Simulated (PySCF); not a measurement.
**Unknown compound**

Molecular formula: C5H13ClOSi2. Simulated spectra:

¹H NMR (500 MHz, computed): δ 5.14 (q, 1H), 4.47 (t, 2H), 4.34 (d, 3H), 3.80 (q, 2H), 3.12 (t, 2H), 1.43 (t, 3H).

¹³C{¹H} NMR (computed): δ 177.6 (C), 100.1 (CH), 64.3 (CH2), 31.5 (CH2), 17.0 (CH3).

PySCF 2.14.0 with density-fitted response routines calculation with shieldings: GIAO PBE0/pcSseg-1 and geometry: GFN2-xTB; single conformer, no solvent, equivalent nuclei averaged, non-relativistic.

Referencing at the same level of theory: ¹H (σref 31.72), ¹³C (σref 186.93) against TMS.

**Question.** Which of these isomers gave the spectra?
A. CCO/C(=C/[SiH3])[SiH2]CCl
B. C=C(Cl)CO[SiH2][SiH](C)C
C. C=C(Cl)[SiH2]OC[SiH](C)C
D. CC/C(=C\[SiH2]OC)[SiH2]Cl
E. CCO/C(=C\[SiH3])[SiH2]CCl

**Answer.** A. 

- Rings plus π bonds: 1 (no ring in the answer).
- 5 carbon signals for 5 carbons: no two carbons are equivalent.
- Carbon types of the structure: 1 × C, 1 × CH, 2 × CH2, 1 × CH3, leaving 5 H on heteroatoms.
- δC 177.6: alkene carbon bearing oxygen; an sp2 carbon further deshielded by the attached heteroatom.
- δC 100.1: β carbon of an enol-ether or enamine type C=C; the O or N lone pair pushes π density onto this β carbon and shields it.
- δC 64.3: sp3 CH2 bonded to O; deshielded by the electronegative neighbour.
- δC 31.5: sp3 CH2 bonded to Cl and Si; deshielded by the electronegative neighbour.
- δC 17.0: methyl carbon; a saturated carbon with 1 carbon neighbour and no heteroatom attached.

The others: CCO/C(=C\[SiH3])[SiH2]CCl has carbons computed at 174.2, 119.3, 67.3, 28.5, 17.8; C=C(Cl)[SiH2]OC[SiH](C)C would give 4 carbon signals, not 5; C=C(Cl)CO[SiH2][SiH](C)C would give 4 carbon signals, not 5; CC/C(=C\[SiH2]OC)[SiH2]Cl has carbons computed at 176.7, 146.1, 53.4, 35.5, 18.2, with a different DEPT pattern.

Carbons that carry Cl, above all several Cl atoms, come out too deshielded, partly because spin–orbit coupling is missing. Shifts are as computed. Against solution values, carbons near 30 ppm lie about +3 ppm off and those near 130 ppm about +5 ppm; carbons on Cl a further +6 ppm. Of 1211 compounds with measured shifts, 218 miss one by over three times the rms of a fit or turn the order of signals round; such compounds aren't used in these exercises. Multiplicities follow the n + 1 count of equivalent neighbours, as no J values were calculated; m marks all less simple cases, F and P coupling included.

Run times: 5 timed runs behind this (PBE0/pcSseg-1 NMR shielding; inputs of 22 atoms) took 92 s to 2.3 min of wall time each (median 1.9 min), on one thread of Arm Neoverse N1 or Intel Xeon at 2.7 GHz. The hosts were shared with other jobs, which can slow a run.
